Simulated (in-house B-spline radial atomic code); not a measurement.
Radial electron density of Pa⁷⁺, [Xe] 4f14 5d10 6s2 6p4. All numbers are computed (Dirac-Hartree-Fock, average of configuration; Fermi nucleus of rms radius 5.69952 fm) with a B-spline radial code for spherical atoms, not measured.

Columns: r (bohr), 4πr²n(r) (electrons per bohr), bar.

```
0.000339    4.659 #
0.000422    6.445 ##
0.000524    8.822 ##
0.000651       12 ###
0.000808    16.19 ####
   0.001    21.58 #####
 0.00125    28.86 #######
 0.00155    37.77 ##########
 0.00193    48.98 ############
 0.00239    62.06 ################
 0.00297    77.33 ###################
 0.00369     93.9 ########################
 0.00459    110.6 ############################
  0.0057    125.4 ################################
 0.00709      136 ##################################
  0.0088    140.3 ###################################
  0.0109    137.7 ###################################
  0.0136    130.2 #################################
  0.0169    123.7 ###############################
   0.021    125.2 ###############################
  0.0261    138.9 ###################################
  0.0324    160.1 ########################################
  0.0402    174.9 ############################################
    0.05    170.3 ###########################################
  0.0621    151.1 ######################################
  0.0772    141.5 ####################################
  0.0959    155.8 #######################################
   0.119    170.2 ###########################################
   0.148    150.3 ######################################
   0.184    112.5 ############################
   0.228    105.3 ##########################
   0.284    121.2 ##############################
   0.353    108.7 ###########################
   0.438    69.32 #################
   0.544    43.71 ###########
   0.676    37.08 #########
    0.84    29.01 #######
    1.04    17.86 ####
     1.3    10.45 ###
    1.61    6.504 ##
       2    3.103 #
    2.49   0.8769 
    3.09   0.1308 
    3.84  0.00861 
    4.77 0.0002126 
    5.93 1.508e-06
```

On this grid the curve has 4 maxima, near 0.0088, 0.0402, 0.119, 0.284 bohr.

The 6p1/2 radial function P(r) = rR(r), positive near the nucleus, with its small component Q(r) (sign convention: Q ≈ (P' + κP/r)/2c):

| r (bohr) | P | Q |
| --- | --- | --- |
| 0.00022 | 0.002626 | 0.007442 |
| 0.000339 | 0.004018 | 0.01031 |
| 0.000524 | 0.005989 | 0.01417 |
| 0.000808 | 0.008869 | 0.01927 |
| 0.00125 | 0.01331 | 0.02593 |
| 0.00193 | 0.02029 | 0.03423 |
| 0.00297 | 0.03146 | 0.04388 |
| 0.00459 | 0.04976 | 0.05401 |
| 0.00709 | 0.07855 | 0.06191 |
| 0.0109 | 0.1193 | 0.06287 |
| 0.0169 | 0.1665 | 0.05038 |
| 0.0261 | 0.1874 | 0.02086 |
| 0.0402 | 0.119 | -0.01688 |
| 0.0621 | -0.08102 | -0.03625 |
| 0.0959 | -0.2591 | -0.01348 |
| 0.148 | -0.06452 | 0.02216 |
| 0.228 | 0.3462 | 0.01307 |
| 0.353 | 0.06839 | -0.01613 |
| 0.544 | -0.5444 | -0.006356 |
| 0.84 | 0.01201 | 0.01114 |
| 1.3 | 0.9325 | 0.005081 |
| 2 | 0.683 | -0.001545 |
| 3.09 | 0.1267 | -0.0006994 |
| 4.77 | 0.003985 | -2.918e-05 |

Time and hardware: a run of the calculation behind this took 1.5 s of wall time on one thread (processor not recorded).
